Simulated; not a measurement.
All-electron atom: Am LXX in [Ar] 3d8.

All-electron calculation, Dirac Kohn-Sham, PBE, spin-unpolarised, spherical densities, point nucleus; open shells are shared between the two j in proportion to 2j + 1. Program: a radial shooting solver on a logarithmic mesh with Libxc functionals.

Energy parts (Ry):
total: -51573.6818
kinetic: 66359.0420
electron-nucleus: -124185.0381
Hartree: 6892.4746
exchange-correlation: -640.1603

Orbitals (lengths in bohr, moments of r in powers of bohr; r(90%) holds 90 % of the orbital's charge):
orbital  occ.  eigenvalue (Ry)  r(90%)      <r^2>      <r>       <r^4>
1s1/2       2        -9575.601  0.0241  0.0002380  0.01298   1.639e-07
2s1/2       2        -2095.643  0.0849   0.003466  0.05352  0.00002154
2p1/2       2        -2037.001  0.0733   0.002371  0.04315  0.00001219
2p3/2       4        -1703.669  0.0873   0.003512  0.05370  0.00002416
3s1/2       2        -772.1196   0.201    0.02137   0.1362   0.0006854
3p1/2       2        -747.2320   0.192    0.01902   0.1274   0.0005696
3p3/2       4        -664.3779   0.216    0.02426   0.1446   0.0009032
3d3/2     3.2        -628.4868   0.191    0.01783   0.1237   0.0005415
3d5/2     4.8        -611.4784   0.197    0.01918   0.1288   0.0006161
4s1/2       0        -392.0329   0.376    0.07955   0.2653    0.008773
4p1/2       0        -381.1531   0.372    0.07650   0.2591    0.008262
4p3/2       0        -350.7550   0.403    0.09075   0.2826     0.01152

The highest occupied level is 3d5/2 at -8319.6 eV. Summed over all electrons, <r^2> = 0.3531 bohr^2, which gives a Langevin (diamagnetic) susceptibility term of -0.28 x 10^-6 cm^3/mol.

Time and hardware: the run behind this took 0.09 s (wall time) on one thread (processor not recorded).
